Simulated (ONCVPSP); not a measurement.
**Building the ONCV potential for Cr (Z = 24) (LDA (Perdew-Zunger), fully relativistic).**

ONCVPSP 4.0.1 input, shortened (lines: element, Z, core and valence counts, functional; n l f; lmax; l rc ep ncon nbas qcut; lloc lpopt rc5 dvloc0; l nproj debl; icmod fcfact rcfact), LDA (Perdew-Zunger), fully relativistic:

```
  Cr 24.00    3    4        3      upf
    1    0    2.00
    2    0    2.00
    2    1    6.00
    3    0    2.00
    3    1    6.00
    3    2    5.00
    4    0    1.00
    2
    0    1.25    0.00    4    8    9.20
    1    1.40    0.00    3    7   10.30
    2    1.25    0.00    4    9   12.90
    2    5    1.25    0.00
    0    2    0.70
    1    2    3.20
    2    0    3.90
    1    0.50    0.00
```

Open shells are filled in proportion to 2j + 1.

(1) Estimate the cutoffs (Ha) at which the residual kinetic energy of the hardest occupied pseudo-wave falls to 1 and 0.1 mHa per electron.

(2) Does the potential have ghost states?

(3) Which valence shell sets the plane-wave cutoff?

Answers

(1) 59 Ha and 68 Ha.

(2) Ghosts flagged at negative energy: s at -766.9 eV; GHOST(+) flagged for p1/2 at 222.2 eV. A true bound ghost makes a file unfit for plane-wave use.

(3) 3d: 59 Ha for 1 mHa per electron, against 32 Ha for 3s.

Its largest configuration-test error is -4.0 meV (3s2 3p6 3d4 4s0). 1 of 4 tests not solved or not reliable.

The ONCVPSP run behind this took 3.5 s (wall time) on one thread (processor not recorded).
